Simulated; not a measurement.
A set of 12 reactions (group exchange), with CCSD(T)/CBS values in kJ/mol:

| reaction | ΔE |
| --- | --- |
| `CC=C=S` + `CCCC` → `CCCCC` + `C=C=S` | 6.4 |
| `BCB(C)F` + `NBO[SiH3]` → `CB(N)O[SiH3]` + `BCBF` | 10.3 |
| `[AlH2][BH]C[SeH]` + `CC=O` → `CC(=O)[SeH]` + `C[BH][AlH2]` | -15.6 |
| `[CH3][GeH2][CH2]N` + `[SiH3]S` → `NC[SiH2]S` + `[CH3][GeH3]` | -14.1 |
| `C/C=C(\F)[SiH3]` + `CC1C[SiH2]1` → `CC1([SiH3])C[SiH2]1` + `C/C=C\F` | -14.0 |
| `O=C[Te][SiH3]` + `CC` → `CC[Te][SiH3]` + `C=O` | 32.7 |
| `F[B]([AlH2])[O][AlH2]` + `CC(C)F` → `F[B](F)[AlH2]` + `CC(C)[O][AlH2]` | 6.5 |
| `FC1([TeH])CO1` + `C=C(N)Cl` → `C=C(Cl)[TeH]` + `NC1(F)CO1` | -22.0 |
| `C[SiH2][NH][GeH3]` + `BNC` → `CN[BH][GeH3]` + `C[SiH2]N` | 14.1 |
| `[CH3][SnH]([SiH3])[Cl]` + `[F][SbH][SiH3]` → `[F][Sb]([SiH3])[SiH3]` + `[CH3][SnH2][Cl]` | -4.5 |
| `[F][In]([Cl])[GeH3]` + CH₄ → `[CH3][In]([F])[GeH3]` + HCl | 140.0 |
| `C[N](C)[AlH][NH2]` + `CCC` → `C[CH](C)[AlH][NH2]` + `CNC` | 108.4 |

Computed with an electronic-structure code on PBE0-D4/def2-TZVP structures; ΔE is electronic, products minus reactants. CBS: MP2 limit from def2 TZ/QZ plus the TZ coupled-cluster correction, frozen cores. This one scheme is used for every species. Double bonds are as drawn, so ΔE can hold a change between cis and trans. DFT in def2-TZVPP. B3LYP here is the variant with VWN-RPA as its local correlation; programs differ in this. def2 core potentials past Kr. For Ge, In, Sb, Se, Sn, Te outer-core shells are correlated without core-valence functions, which leaves a few kJ/mol of doubt a bond. Scalar relativity is left out up to krypton. One conformer a species, not always the lowest. Close contacts that the SMILES don't draw, and that count in the energies: Se···Al 2.75 Å in `[AlH2][BH]C[SeH]`.

Question: Give the mean, mean absolute and largest difference (level minus CCSD(T)/CBS, kJ/mol) for: PBE-D4, r2SCAN-D4, B3LYP-D4, ωB97M-V, r2SCAN, B3LYP, HF/def2-TZVPP, SCS-MP2/def2-TZVPP, CCSD/def2-TZVPP, CCSD(T)/def2-TZVPP, MP2/def2-QZVPP, SCS-MP2/def2-QZVPP, HF/CBS(def2), MP2/CBS(def2). (Estimate.)

Answer: Computed: 
| level | mean | mean absolute | largest |
| --- | --- | --- | --- |
| PBE-D4 | 1.0 | 7.1 | 26.1 |
| r2SCAN-D4 | 2.6 | 6.4 | 25.0 |
| B3LYP-D4 | 2.1 | 4.9 | 14.0 |
| ωB97M-V | 0.6 | 2.4 | -4.0 |
| r2SCAN | 2.9 | 6.8 | 25.9 |
| B3LYP | 3.9 | 7.4 | 18.7 |
| HF/def2-TZVPP | 4.8 | 9.1 | 27.2 |
| SCS-MP2/def2-TZVPP | 0.9 | 2.6 | 12.2 |
| CCSD/def2-TZVPP | 0.3 | 2.0 | 5.6 |
| CCSD(T)/def2-TZVPP | 0.0 | 1.5 | -4.3 |
| MP2/def2-QZVPP | -0.2 | 2.0 | 6.3 |
| SCS-MP2/def2-QZVPP | 1.0 | 2.4 | 10.6 |
| HF/CBS(def2) | 4.9 | 9.4 | 27.5 |
| MP2/CBS(def2) | -0.2 | 1.9 | -4.6 |

The largest T1 diagnostic in the set is 0.017, for `C=C=S` (customary mark 0.02).

CCSD(T)/CBS is a level of theory with its own doubt, and the functionals carry their triple-zeta basis error, so these figures describe this set and don't rank the functionals.

Wall-clock times of runs on species here (2 to 17 atoms): PBE-D4/def2-TZVPP single point (48 runs), 0.25 to 7 s each on 2 to 4 threads, plus one NVIDIA H100 GPU for 2 of the runs; r2SCAN-D4/def2-TZVPP single point (48 runs), 0.6 to 11 s each on 2 to 4 threads, plus one NVIDIA H100 GPU for 2 of the runs; CCSD(T)/def2-QZVPP single point (6 runs), 0.95 s to 4.8 min each on 2 to 4 threads, plus one NVIDIA H100 GPU for one of the runs; PBE0-D4/def2-TZVP vibrational analysis (38 runs), 1.5 s to 6 min each on 2 to 4 threads, plus one NVIDIA H100 GPU for one of the runs. They ran on various AMD EPYC, Arm Neoverse and Intel Xeon processors (where recorded). Some hosts and some GPUs were shared, so the times are rough. The program was a development build.
